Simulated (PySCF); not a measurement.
Sb2, charge +1, doublet, geometry from GFN2-xTB (a state made from the parent by changing its charge; the spin is typed, not shown lowest) (core potentials on Sb); PBE0/def2-SVP, IEF-PCM(water) (PySCF).

Starting point, a job that works:

PySCF was given this input:
```python
from pyscf import gto, scf, dft, solvent

mol = gto.Mole()
mol.atom = '''
    Sb   -0.000000   -0.000000   -1.344861
    Sb    0.000000    0.000000    1.344861
'''
mol.basis = 'def2-svp'
mol.ecp = {'Sb': 'def2-svp'}
mol.charge = 1
mol.spin = 1
mol.verbose = 4
mol.build()

mf = dft.UKS(mol)
mf.xc = 'pbe0'
mf = mf.PCM()
mf.with_solvent.method = 'IEF-PCM'
mf.with_solvent.eps = 78.3553
mf.kernel()
```

It converges to -480.30868 Eh.

Edit:
```diff
 mf = mf.PCM()
-mf.with_solvent.method = 'IEF-PCM'
+mf.with_solvent.method = 'IEFPCM-SMD'
 mf.with_solvent.eps = 78.3553
```

**Question.** Predict the outcome of the edited job.

**Answer.** The model's name is misspelt. The program stops before any SCF cycle: `RuntimeError: Unknown implicit solvent model: IEFPCM-SMD`.

Edit:
```diff
 mf.with_solvent.method = 'IEF-PCM'
-mf.with_solvent.eps = 78.3553
+mf.with_solvent.eps = 1.78
 mf.kernel()
```

**Question.** Predict the outcome of the edited job.

**Answer.** The optical dielectric constant of water was typed for the static one. The run ends without an error, but with the wrong result: -480.25765 Eh against -480.30868 Eh for the correct input (32.03 kcal/mol).
